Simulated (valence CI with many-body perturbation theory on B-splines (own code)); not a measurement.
# E1 transitions of Hs CIV

Computed by configuration interaction combined with many-body perturbation theory (CI+MBPT): three valence electrons over a frozen Dirac-Fock core [He], radial functions for each j: 11 s, 11 p, 9 d, 7 f, 5 g, 2 h, 1 i, with the one-electron correlation potential Σ1, the two-electron term Σ2, the three-electron term Σ3, Breit, model QED; selected CI, second order for the rest (own B-spline code, finite nucleus).

The last digits are not significant, and no measured levels were compared; by estimate large intervals hold to a few tenths of a per cent, small ones and those within an open d or f shell to about a per cent.

Lines 101 to 150 of 275 in falling wavelength, among levels below 39594 eV, chosen from the strongest by gf and those to the six lowest levels. Wavelengths and rates use the calculated energies. Electric multipoles are in the length gauge, E1 and E2 with the static RPA response of the core. Weak lines are less certain than strong ones. Lines between different terms over intervals too small for the method are left out, as are lines whose strength nearly cancels. The highest levels of a list are the least certain.

Levels are named by their leading jj configuration (3d3/2^4 stands for four electrons in 3d with j = 3/2), which in mixed levels can hold well under half, so a name can repeat and another be missing. Letters in brackets count levels of one name in rising energy.

| λ vac (Å) | Upper | Lower | A (s⁻¹) | S (a.u.) |
| --- | --- | --- | --- | --- |
| 1.568 | (2s 2p1/2 4d5/2) J=3/2 | (2s 2p1/2 3p3/2) J=3/2 [b] | 1.86e+14 | 1.41e-03 |
| 1.567 | (2s 2p1/2 4d5/2) J=5/2 [a] | (2s 2p1/2 3p3/2) J=3/2 [a] | 7.98e+14 | 9.10e-03 |
| 1.567 | (2s 2p1/2 4d5/2) J=7/2 | (2s 2p1/2 3p3/2) J=5/2 | 8.02e+14 | 1.22e-02 |
| 1.566 | (2s 2p1/2 4d5/2) J=5/2 [b] | (2s 2p1/2 3p3/2) J=5/2 | 1.23e+14 | 1.40e-03 |
| 1.565 | (2s^2 4d5/2) J=5/2 | (2s^2 3p3/2) J=3/2 | 7.95e+14 | 9.02e-03 |
| 1.404 | (2s^2 2p3/2) J=3/2 | (2s 2p1/2^2) J=1/2 | 4.82e+12 | 2.63e-05 |
| 1.330 | (2s 2p1/2 4p1/2) J=3/2 | (2s 2p1/2 3s) J=1/2 [b] | 2.27e+14 | 1.05e-03 |
| 1.325 | (2p1/2^2 4p1/2) J=1/2 | (2p1/2^2 3s) J=1/2 | 5.66e+14 | 1.30e-03 |
| 1.320 | (2s 2p1/2 4p1/2) J=1/2 [a] | (2s 2p1/2 3s) J=1/2 [a] | 4.96e+14 | 1.13e-03 |
| 1.319 | (2s 2p1/2 4p1/2) J=3/2 | (2s 2p1/2 3s) J=3/2 | 3.27e+14 | 1.48e-03 |
| 1.318 | (2s^2 4p1/2) J=1/2 | (2s^2 3s) J=1/2 | 5.98e+14 | 1.35e-03 |
| 1.316 | (2s 2p1/2 4p1/2) J=1/2 [b] | (2s 2p1/2 3s) J=3/2 | 4.75e+14 | 1.07e-03 |
| 1.280 | (2s 2p1/2 2p3/2) J=3/2 [a] | (2s^2 2p1/2) J=1/2 | 6.60e+12 | 2.73e-05 |
| 1.276 | (2s 2p3/2^2) J=5/2 | (2s^2 2p3/2) J=3/2 | 1.87e+14 | 1.15e-03 |
| 1.270 | (2p1/2 2p3/2^2) J=3/2 | (2s 2p1/2 2p3/2) J=1/2 | 4.79e+14 | 1.94e-03 |
| 1.270 | (2p1/2 2p3/2^2) J=3/2 | (2s 2p1/2 2p3/2) J=3/2 [b] | 5.97e+13 | 2.41e-04 |
| 1.268 | (2p1/2 2p3/2^2) J=5/2 | (2s 2p1/2 2p3/2) J=3/2 [b] | 5.92e+14 | 3.57e-03 |
| 1.263 | (2p1/2 2p3/2 3s) J=3/2 [b] | (2s 2p1/2 3s) J=1/2 [b] | 4.27e+14 | 1.70e-03 |
| 1.262 | (2p3/2^3) J=3/2 | (2s 2p3/2^2) J=3/2 | 1.18e+15 | 4.67e-03 |
| 1.262 | (2p3/2^3) J=3/2 | (2s 2p3/2^2) J=1/2 | 2.87e+14 | 1.14e-03 |
| 1.260 | (2p1/2 2p3/2 3p1/2) J=3/2 [a] | (2s 2p1/2 3p1/2) J=3/2 | 2.61e+14 | 1.03e-03 |
| 1.259 | (2p1/2 2p3/2 3p1/2) J=5/2 | (2s 2p1/2 3p1/2) J=3/2 | 5.95e+14 | 3.52e-03 |
| 1.259 | (2p1/2 2p3/2 3p1/2) J=3/2 [b] | (2s 2p1/2 3p1/2) J=1/2 [b] | 5.82e+14 | 2.29e-03 |
| 1.257 | (2s 2p1/2 2p3/2) J=3/2 [b] | (2s^2 2p1/2) J=1/2 | 7.80e+14 | 3.05e-03 |
| 1.257 | (2p1/2 2p3/2 3p1/2) J=1/2 | (2s 2p1/2 3p1/2) J=1/2 [a] | 5.15e+14 | 1.01e-03 |
| 1.256 | (2p1/2 2p3/2 3p1/2) J=3/2 [a] | (2s 2p1/2 3p1/2) J=1/2 [a] | 3.33e+14 | 1.30e-03 |
| 1.256 | (2p1/2^2 2p3/2) J=3/2 | (2s 2p1/2^2) J=1/2 | 5.83e+14 | 2.28e-03 |
| 1.256 | (2s 2p1/2 2p3/2) J=1/2 | (2s^2 2p1/2) J=1/2 | 8.06e+14 | 1.58e-03 |
| 1.256 | (2p1/2 2p3/2 3s) J=5/2 | (2s 2p1/2 3s) J=3/2 | 5.77e+14 | 3.38e-03 |
| 1.255 | (2s 2p3/2 3p1/2) J=1/2 | (2s^2 3p1/2) J=1/2 | 7.69e+14 | 1.50e-03 |
| 1.255 | (2s 2p3/2 3p1/2) J=3/2 [b] | (2s^2 3p1/2) J=1/2 | 7.88e+14 | 3.07e-03 |
| 1.255 | (2s 2p3/2 3s) J=1/2 | (2s^2 3s) J=1/2 | 7.50e+14 | 1.46e-03 |
| 1.254 | (2p1/2 2p3/2^2) J=1/2 | (2s 2p1/2 2p3/2) J=1/2 | 3.99e+14 | 7.77e-04 |
| 1.254 | (2p1/2 2p3/2^2) J=1/2 | (2s 2p1/2 2p3/2) J=3/2 [b] | 8.10e+14 | 1.58e-03 |
| 1.253 | (2p1/2 2p3/2 3s) J=3/2 [a] | (2s 2p1/2 3s) J=1/2 [a] | 4.81e+14 | 1.87e-03 |
| 1.252 | (2s 2p3/2 3s) J=3/2 [b] | (2s^2 3s) J=1/2 | 7.40e+14 | 2.87e-03 |
| 1.251 | (2p1/2 2p3/2^2) J=3/2 | (2s 2p1/2 2p3/2) J=5/2 | 6.19e+13 | 2.40e-04 |
| 1.251 | (2s 2p3/2^2) J=1/2 | (2s^2 2p3/2) J=3/2 | 6.10e+14 | 1.18e-03 |
| 1.251 | (2s 2p3/2^2) J=3/2 | (2s^2 2p3/2) J=3/2 | 1.19e+15 | 4.60e-03 |
| 1.250 | (2p1/2 2p3/2^2) J=5/2 | (2s 2p1/2 2p3/2) J=5/2 | 5.59e+14 | 3.23e-03 |
| 1.247 | (2p1/2 2p3/2^2) J=3/2 | (2s 2p1/2 2p3/2) J=3/2 [a] | 5.84e+14 | 2.23e-03 |
| 1.245 | (2p1/2 2p3/2^2) J=5/2 | (2s 2p1/2 2p3/2) J=3/2 [a] | 1.52e+13 | 8.67e-05 |
| 1.237 | (2p3/2^3) J=3/2 | (2s 2p3/2^2) J=5/2 | 3.13e+14 | 1.17e-03 |
| 1.231 | (2p1/2 2p3/2^2) J=1/2 | (2s 2p1/2 2p3/2) J=3/2 [a] | 7.70e+12 | 1.42e-05 |
| 1.198 | (2s 2p1/2 4d3/2) J=3/2 [b] | (2s 2p1/2 3p1/2) J=1/2 [b] | 2.59e+14 | 8.79e-04 |
| 1.189 | (2p1/2^2 4d3/2) J=3/2 | (2p1/2^2 3p1/2) J=1/2 | 4.90e+14 | 1.63e-03 |
| 1.189 | (2s^2 4d3/2) J=3/2 | (2s^2 3p1/2) J=1/2 | 4.62e+14 | 1.53e-03 |
| 1.187 | (2s 2p1/2 4d3/2) J=3/2 [a] | (2s 2p1/2 3p1/2) J=1/2 [a] | 4.46e+14 | 1.47e-03 |
| 1.186 | (2s 2p1/2 4d3/2) J=5/2 | (2s 2p1/2 3p1/2) J=3/2 | 4.80e+14 | 2.37e-03 |
| 1.185 | (2s 2p1/2 4d3/2) J=3/2 [b] | (2s 2p1/2 3p1/2) J=3/2 | 2.11e+14 | 6.95e-04 |

Run time: the run behind this took 2.7 min of wall time on one thread of Intel Xeon Platinum 8259CL (Skylake/Cascade Lake). The host was shared with other jobs, which can slow a run.
